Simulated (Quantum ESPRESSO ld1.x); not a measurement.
Values are calculated unless marked as measured or tabulated.
Species: the plutonium ion Pu72+. Configuration: [Ar] 3d4. Level of theory: Dirac Kohn-Sham, relativistic LDA (MacDonald-Vosko exchange, VWN5 correlation), spin-unpolarised, spherical densities, point nucleus; open shells fill j = l - 1/2 first (ld1.x of Quantum ESPRESSO 7.5).

Radial electron density D(r) = 4 pi r^2 rho(r):

r (bohr),D(r) (e/bohr)
0.0009125,22.83
0.001021,26.32
0.001133,29.99
0.001267,34.41
0.001406,38.99
0.001572,44.47
0.001744,50.08
0.001951,56.69
0.002165,63.35
0.002422,71.04
0.002687,78.62
0.003006,87.16
0.003335,95.32
0.00373,104.2
0.004139,112.3
0.00463,120.7
0.005137,127.8
0.0057,134.1
0.006375,139.6
0.007074,143.2
0.007913,145.4
0.00878,145.7
0.00982,144.2
0.0109,141.3
0.01219,137.2
0.01352,132.9
0.01513,128.9
0.01678,126.5
0.01877,126.3
0.02083,129.0
0.0233,135.0
0.02585,143.2
0.02892,153.4
0.03209,162.5
0.03589,169.4
0.03982,171.3
0.04454,167.0
0.04943,156.9
0.05484,142.3
0.06134,124.7
0.06806,110.1
0.07613,99.74
0.08448,96.62
0.09449,99.28
0.1048,104.1
0.1173,106.9
0.1301,103.6
0.1455,91.77
0.1615,74.56
0.1806,53.13
0.2004,34.49
0.2242,18.85
0.2488,9.353
0.2782,3.725
0.3087,1.338
0.3453,0.3637
0.3832,0.08838
0.4286,0.01509
0.4755,0.002273

D(r) has 3 maxima, at r = 0.00850, 0.0392, 0.117 bohr, and minima at 0.0179, 0.0845 bohr, inside which lie 2.10, 11.13 electrons.

Time and hardware: the run behind this took 0.64 s (wall time) on one thread (processor not recorded).
